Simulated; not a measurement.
The numbers below are computed, except where a source is named.
Species: K3+. Configuration: [Ne] 3s2 3p4. Code: a radial shooting solver on a logarithmic mesh with Libxc functionals. Model: scalar-relativistic Kohn-Sham, PW91, spin-unpolarised, spherical densities, point nucleus.

Unscreened Slater integrals over Kohn-Sham orbitals (eV). Empty in this configuration: 3d.

| integral | value |
|---|---|
| F0(3p,3p) | 18.982 |
| F2(3p,3p) | 9.6288 |
| F0(3p,3s) | 19.651 |
| G1(3p,3s) | 13.131 |
| F0(3p,2p) | 25.711 |
| F2(3p,2p) | 4.8795 |
| G0(3p,2p) | 1.9568 |
| G2(3p,2p) | 1.9993 |
| F0(3p,2s) | 25.309 |
| G1(3p,2s) | 1.5009 |
| F0(3p,3d) | 17.255 |
| F2(3p,3d) | 8.3827 |
| G1(3p,3d) | 10.491 |
| G3(3p,3d) | 6.3770 |
| F0(3s,3s) | 20.402 |
| F0(3s,2p) | 27.045 |
| G1(3s,2p) | 2.1874 |
| F0(3s,2s) | 26.724 |
| G0(3s,2s) | 1.7499 |
| F0(3s,3d) | 17.795 |
| G2(3s,3d) | 8.0042 |
| F0(2p,2p) | 71.242 |
| F2(2p,2p) | 33.227 |
| F0(2p,2s) | 66.662 |
| G1(2p,2s) | 39.134 |
| F0(2p,3d) | 21.715 |
| F2(2p,3d) | 3.5380 |
| G1(2p,3d) | 2.3302 |
| G3(2p,3d) | 1.3141 |
| F0(2s,2s) | 63.648 |
| F0(2s,3d) | 21.669 |
| G2(2s,3d) | 2.0092 |
| F0(3d,3d) | 15.928 |
| F2(3d,3d) | 7.6674 |
| F4(3d,3d) | 4.8349 |

Derived for the open shells (J is the average intra-shell exchange parameter used in DFT+U). 3p: J = F2/5 = 1.926 eV; in LS coupling 1D lies 6 F2/25 = 2.311 eV above 3P.

Time and hardware: the run behind this took 0.09 s (wall time) on one thread (processor not recorded).
